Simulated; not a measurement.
Problem. All-electron atom: Db2+ in [Rn] 5f14 6d2 7s1. All-electron calculation, scalar-relativistic Kohn-Sham, LDA (Slater exchange, VWN5 correlation), spin-polarised, spherical densities, point nucleus; open shells are filled with parallel spins first (spin-orbit coupling, left out, can overturn this in heavy ions); hard spherical wall at 20 bohr. Program: a radial shooting solver on a logarithmic mesh with Libxc functionals. Some entries of the table are withheld. Estimate them.

orbital,occ.,eigenvalue (Ry),r(max) (bohr),<r^2> (bohr^2)
1s up,1,-11927.05,0.006172,0.0001743
1s down,1,-11927.05,0.006172,0.0001743
2s up,1,-2355.044,0.03866,0.002560
2s down,1,-2355.040,0.03866,0.002560
2p up,3,-1838.316,0.03477,0.002516
2p down,3,-1838.313,0.03477,0.002516
3s up,1,-619.7212,0.1109,0.01653
3s down,1,-619.7197,0.1109,0.01653
3p up,3,-480.6171,0.1176,0.01902
3p down,3,-480.6156,0.1176,0.01902
3d up,5,-385.8858,0.09689,0.01607
3d down,5,-385.8835,0.09689,0.01607
4s up,1,-170.8249,0.2458,0.07442
4s down,1,-170.8219,0.2458,0.07442
4p up,3,-125.7629,0.2705,0.09139
4p down,3,-125.7598,0.2705,0.09138
4d up,5,-89.68517,0.2729,0.09854
4d down,5,-89.68168,0.2729,0.09854
4f up,7,-54.37526,0.2314,0.09112
4f down,7,-54.37206,0.2314,0.09112
5s up,1,-42.00350,0.4948,0.2953
5s down,1,-41.99737,0.4948,0.2953
5p up,3,-27.29575,0.5603,0.3899
5p down,3,-27.28980,0.5603,0.3898
5d up,5,-14.60407,0.6210,0.5168
5d down,5,-14.59685,0.6210,0.5164
6s up,1,-7.53526,1.019,1.369
6s down,1,-7.49893,1.018,1.359
6p up,3,-4.04111,1.249,2.230
6p down,3,-3.96829,1.244,2.192
5f up,7,-3.03273,0.7226,0.9682
5f down,7,-3.01113,0.7221,0.9536
7s up,1,-1.60277,2.451,8.220
7s down,0,-1.46510,2.456,8.536
6d up,2,-1.44580,1.767,5.341
6d down,0,-1.31881,1.738,5.357
7p up,0,(1),3.249,14.31
7p down,0,(2),3.354,15.73
7d up,0,-0.47084,5.109,35.24
7d down,0,-0.44392,5.377,39.13
6f up,0,-0.35744,4.585,34.73
6f down,0,-0.32055,5.366,45.17

Solution. 
(1) 7p up eigenvalue (Ry): -0.98393
(2) 7p down eigenvalue (Ry): -0.88898

Run time: the run behind this took 0.32 s of wall time on one thread (processor not recorded).
